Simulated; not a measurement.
Relaxation of CH3B (drawn as B=C). Method: Hartree-Fock/def2-TZVP, restricted.

Input:
```yaml
crystal:
  periodic: [false, false, false]
  atoms:
    - { symbol: B, position_ang: [0.8978, -0.0783, -0.1284] }
    - { symbol: C, position_ang: [-0.6393, -0.0148, 0.1021] }
    - { symbol: H, position_ang: [1.9633, 0.0849, -0.3197] }
    - { symbol: H, position_ang: [-1.094, 0.955, 0.0261] }
    - { symbol: H, position_ang: [-1.1278, -0.9468, 0.3199] }
basis:
  gaussian: { orbitals: def2-TZVP }
hamiltonian:
  xc: hf
magnetization:
  spin_polarized: false
relax:
  f_tol: 0.004
  max_steps: 150
  escape_saddle: false
```

Output:

```
[...]
integrals: 0.01 GiB planned
590 factors; their error is unknown
mean field: 0.10 GiB planned
mean field evaluation 1: about -1744.3641 eV, gradient 3.1e1 eV
mean field evaluation 2: about -1746.3330 eV, gradient 2.0e1 eV
mean field evaluation 4: about -1747.3903 eV, gradient 9.7e-1 eV
mean field evaluation 8: about -1747.4000 eV, gradient 2.2e-2 eV
mean field -1747.41695598 eV, -64.2163886904 hartree, gradient 2.1e-5 eV, S^2 0.000000; 0 other end points of the search recorded, 0 dependent functions left out
the calculation of the forces begins
reference -1747.41695598 eV, -64.2163886904 hartree; 7, 7 occupied and 73, 73 virtual orbitals, 590 factors
relax step   1: F+E_penalty+E_count = -1747.41695598 eV  Δ(F+E_penalty+E_count) = +0.000e0 eV  max|allowed force component| = 8.672e0 eV/Å  Δτ_max = 0.0000 Å  (34 SCF iters, accepted)
these checks for a lower state are left out or cut short: starts, cluster_reference, orbital_swaps, neighbouring_geometries, increment
integrals: 0.01 GiB planned
590 factors; their error is unknown
mean field: 0.10 GiB planned
mean field evaluation 16: about -1748.2035 eV, gradient 1.8e-1 eV
mean field -1748.22185311 eV, -64.2459681145 hartree, gradient 2.5e-5 eV, S^2 0.000000; 0 other end points of the search recorded, 0 dependent functions left out
the calculation of the forces begins
reference -1748.22185311 eV, -64.2459681145 hartree; 7, 7 occupied and 73, 73 virtual orbitals, 590 factors
relax step   2: F+E_penalty+E_count = -1748.22185311 eV  Δ(F+E_penalty+E_count) = -8.049e-1 eV  max|allowed force component| = 1.933e0 eV/Å  Δτ_max = 0.1048 Å  (35 SCF iters, accepted)
these checks for a lower state are left out or cut short: starts, cluster_reference, orbital_swaps, neighbouring_geometries, increment
integrals: 0.01 GiB planned
590 factors; their error is unknown
mean field: 0.10 GiB planned
mean field -1748.25642265 eV, -64.2472385217 hartree, gradient 7.4e-6 eV, S^2 0.000000; 0 other end points of the search recorded, 0 dependent functions left out
the calculation of the forces begins
reference -1748.25642265 eV, -64.2472385217 hartree; 7, 7 occupied and 73, 73 virtual orbitals, 590 factors
relax step   3: F+E_penalty+E_count = -1748.25642265 eV  Δ(F+E_penalty+E_count) = -3.457e-2 eV  max|allowed force component| = 4.952e-1 eV/Å  Δτ_max = 0.0463 Å  (31 SCF iters, accepted)
these checks for a lower state are left out or cut short: starts, cluster_reference, orbital_swaps, neighbouring_geometries, increment
integrals: 0.01 GiB planned
590 factors; their error is unknown
mean field: 0.10 GiB planned
mean field evaluation 32: about -1748.2713 eV, gradient 2.6e-3 eV
mean field -1748.27133370 eV, -64.2477864926 hartree, gradient 2.4e-5 eV, S^2 0.000000; 0 other end points of the search recorded, 0 dependent functions left out
the calculation of the forces begins
reference -1748.27133370 eV, -64.2477864926 hartree; 7, 7 occupied and 73, 73 virtual orbitals, 590 factors
relax step   4: F+E_penalty+E_count = -1748.27133370 eV  Δ(F+E_penalty+E_count) = -1.491e-2 eV  max|allowed force component| = 2.131e-1 eV/Å  Δτ_max = 0.0441 Å  (29 SCF iters, accepted)
these checks for a lower state are left out or cut short: starts, cluster_reference, orbital_swaps, neighbouring_geometries, increment
integrals: 0.01 GiB planned
590 factors; their error is unknown
mean field: 0.10 GiB planned
mean field -1748.27236989 eV, -64.2478245719 hartree, gradient 2.4e-5 eV, S^2 0.000000; 0 other end points of the search recorded, 0 dependent functions left out
the calculation of the forces begins
reference -1748.27236989 eV, -64.2478245719 hartree; 7, 7 occupied and 73, 73 virtual orbitals, 590 factors
relax step   5: F+E_penalty+E_count = -1748.27236989 eV  Δ(F+E_penalty+E_count) = -1.036e-3 eV  max|allowed force component| = 9.795e-2 eV/Å  Δτ_max = 0.0084 Å  (30 SCF iters, accepted)
these checks for a lower state are left out or cut short: starts, cluster_reference, orbital_swaps, neighbouring_geometries, increment
integrals: 0.01 GiB planned
590 factors; their error is unknown
mean field: 0.10 GiB planned
mean field -1748.27245315 eV, -64.2478276316 hartree, gradient 2.4e-5 eV, S^2 0.000000; 0 other end points of the search recorded, 0 dependent functions left out
the calculation of the forces begins
reference -1748.27245315 eV, -64.2478276316 hartree; 7, 7 occupied and 73, 73 virtual orbitals, 590 factors
relax step   6: F+E_penalty+E_count = -1748.27245315 eV  Δ(F+E_penalty+E_count) = -8.326e-5 eV  max|allowed force component| = 1.126e-3 eV/Å  Δτ_max = 0.0016 Å  (31 SCF iters, accepted)
integrals: 0.01 GiB planned
590 factors; their error is unknown
mean field: 0.10 GiB planned
mean field -1748.27245315 eV, -64.2478276316 hartree, gradient 2.4e-5 eV, S^2 0.000000; 1 other end points of the search recorded, 0 dependent functions left out
the calculation of the forces begins
reference -1748.27245315 eV, -64.2478276316 hartree; 7, 7 occupied and 73, 73 virtual orbitals, 590 factors
Total energy: -1748.27245315 eV, -64.2478276316 hartree
Atom 0 at     0.810070     0.002894    -0.126968 Å, force    -0.000983    -0.000401     0.000208 eV/Å
Atom 1 at    -0.546696    -0.002054     0.085732 Å, force     0.000957     0.001126    -0.000518 eV/Å
Atom 2 at     1.963617     0.007154    -0.307829 Å, force     0.000466     0.000058    -0.000041 eV/Å
Atom 3 at    -1.137539     0.896720     0.040988 Å, force    -0.000206     0.000054     0.000105 eV/Å
Atom 4 at    -1.089452    -0.904715     0.308077 Å, force    -0.000234    -0.000838     0.000246 eV/Å
Dipole moment:     0.176499     0.000655    -0.027687 e Å
```

Vibrations at the relaxed geometry, end of the output:

```
590 factors; their error is unknown
mean field: 0.10 GiB planned
mean field evaluation 192: about -1748.2724 eV, gradient 9.5e-7 eV
mean field -1748.27244446 eV, -64.2478273123 hartree, gradient 9.5e-7 eV, S^2 0.000000; 0 other end points of the search recorded, 0 dependent functions left out
the calculation of the forces begins
reference -1748.27244446 eV, -64.2478273123 hartree; 7, 7 occupied and 73, 73 virtual orbitals, 590 factors
Total energy: -1748.27245315 eV, -64.2478276316 hartree
Atom 0 at     0.810070     0.002894    -0.126968 Å, force    -0.000984    -0.000401     0.000208 eV/Å
Atom 1 at    -0.546696    -0.002054     0.085732 Å, force     0.000961     0.001129    -0.000519 eV/Å
Atom 2 at     1.963617     0.007154    -0.307829 Å, force     0.000465     0.000058    -0.000041 eV/Å
Atom 3 at    -1.137539     0.896720     0.040988 Å, force    -0.000206     0.000054     0.000106 eV/Å
Atom 4 at    -1.089452    -0.904715     0.308077 Å, force    -0.000236    -0.000840     0.000246 eV/Å
Dipole moment:     0.176498     0.000655    -0.027687 e Å
Vibrations: 491.79 742.50 855.18 975.87 1382.51 1604.40 2928.99 3276.88 3343.47 cm⁻¹, zero-point energy 0.967175 eV
```

Outcome: the intended bonds are there; minimum. Bonds are judged by distance (1.2 times the sum of covalent radii, 1.32 for bridging hydrogen, 1.5 where pieces are held stiffly; atoms across a flat four-ring of two O, N, S or halogen bridges, and doubly bridged s-block atoms, are not joined).
